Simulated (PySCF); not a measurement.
**LrH₂⁺: fields on a plane**

Method: PBE0/[Lr Stuttgart RSC 1997 with ECP60, H def2-TZVP], scalar-relativistic core potentials, density fitting, no spin–orbit coupling, PySCF.

The singlet minimum has Lr–H 1.864 Å (×2); H–Lr–H 101.0°.

The plane holds Lr1 at (0.00, 0.00), H2 at (1.86, 0.00), H3 at (-0.36, 1.83) Å. Columns run from x = -2.25 to 4.05 Å, rows from y = 4.05 (top) to -1.95 Å, in steps of 0.3 Å. Other isomers or separated fragments may lie lower. Core electrons replaced by a potential are absent, the electrostatic potential uses the reduced nuclear charge, and values within about 0.7 Å of such atoms have no physical meaning.

Q: Give the highest occupied orbital (Å^-3/2) at -13.04 eV (cut at ±0.3; overall sign arbitrary). Every second row and column.

A: 
```
 0.00 -0.01 -0.01 -0.01 -0.01 -0.01  0.00  0.00  0.00  0.00  0.00
-0.01 -0.02 -0.03 -0.04 -0.03 -0.02 -0.01  0.00  0.00  0.00  0.00
-0.02 -0.04 -0.08 -0.12 -0.09 -0.05 -0.02  0.00  0.00  0.00  0.00
-0.02 -0.07 -0.18 -0.30 -0.24 -0.09 -0.02  0.00  0.01  0.01  0.00
-0.02 -0.08 -0.24 -0.30 -0.30 -0.11  0.00  0.03  0.03  0.02  0.01
-0.01 -0.04 -0.14 -0.30 -0.28 -0.04  0.10  0.12  0.08  0.04  0.01
 0.01  0.03  0.09  0.13  0.10  0.16  0.30  0.30  0.17  0.06  0.02
 0.02  0.07  0.24  0.23  0.30  0.14  0.30  0.30  0.21  0.07  0.02
 0.02  0.05  0.08 -0.09 -0.30 -0.03  0.19  0.21  0.12  0.05  0.02
 0.01  0.01  0.00 -0.08 -0.14 -0.04  0.05  0.07  0.05  0.03  0.01
 0.00  0.00 -0.01 -0.03 -0.04 -0.01  0.01  0.02  0.02  0.01  0.01
```

Q: Give the lowest empty orbital (Å^-3/2) at -8.19 eV (cut at ±0.3; overall sign arbitrary). Lower edges of the bins (Å^-3/2): '_' -0.300, '.' -0.240, ':' -0.180, '-' -0.120, '=' -0.060, '+' 0.000, '*' 0.060, '#' 0.120, '%' 0.180, '@' 0.240; top 0.30, each point printed twice.

A: 
```
============================================
============================================
============================================
============================================
============----============================
========----------==========================
========--::::::----========================
======----..____::--========================
======----..____::--========================
========--::..::--==========================
++++====--::::::============================
++++++==--::..::==++++==----------==========
++++++==--..__==========--::::::--==========
++++++++--____@@====----::____..----========
++****++==..__@@@@--::::::____..----========
++******++--________..::::::::::--==========
**********++==..__..::------------==========
******####****++============================
++******####****++++========================
++****************++++++++==================
++++**************++++++++++================
```

Spin–orbit coupling, left out here, can matter for elements this heavy.
